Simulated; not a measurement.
Reaction (formal exchange of groups at the Si–O bond): `CN[SiH2]OC` + `C#CF` → `CN[SiH2]F` + `C#COC`

Isolated molecules relaxed with PBE0-D4/def2-TZVP; ΔE leaves out vibrations. CCSD(T)/CBS is the MP2 limit (def2-TZVPP, def2-QZVPP) plus CCSD(T) − MP2 in def2-TZVPP, frozen cores. This one scheme is used for every species. DFT in def2-TZVPP. One conformer a species, not always the lowest.

Problem. Is it downhill or uphill in electronic energy at CCSD(T)/CBS, and by how much? (Best estimate.)

Solution. Computed: Downhill: ΔE = -25.6 kcal/mol.

Problem. What do these levels give: PBE-D4, ωB97M-V, r2SCAN, MP2/def2-TZVPP, CCSD/def2-TZVPP, CCSD/CBS(def2)? (Estimate.)

Solution. The calculation gave: PBE-D4 -24.4, ωB97M-V -24.6, r2SCAN -25.9, MP2/def2-TZVPP -26.2, CCSD/def2-TZVPP -25.1, CCSD/CBS(def2) -25.7 kcal/mol.

Largest T1 diagnostic among the species: 0.013.

In def2-TZVPP, CCSD(T) changes the Hartree–Fock value by +2.2 kcal/mol (the triples alone add +0.1 kcal/mol) and MP2 changes it by +1.0 kcal/mol. The D4 term adds +1.1 kcal/mol with B3LYP and +0.7 kcal/mol with PBE0; it sums over pairs of atoms, weighted by their polarisabilities, and B3LYP, whose exchange is more repulsive, gets the larger term.

B3LYP here is the variant with VWN-RPA as its local correlation; programs differ in this.

Wall times of runs on species here (4 to 14 atoms): PBE-D4/def2-TZVPP single point (4 runs), 1.2 to 5.5 s each on 2 threads, plus one NVIDIA H100 GPU for one of the runs; PBE0-D4/def2-TZVP vibrational analysis (2 runs), 20 s to 3.2 min each on 2 threads. The processor was AMD EPYC 7R13 (where recorded). Some hosts and some GPUs were shared, so the times are rough. The program was a development build.
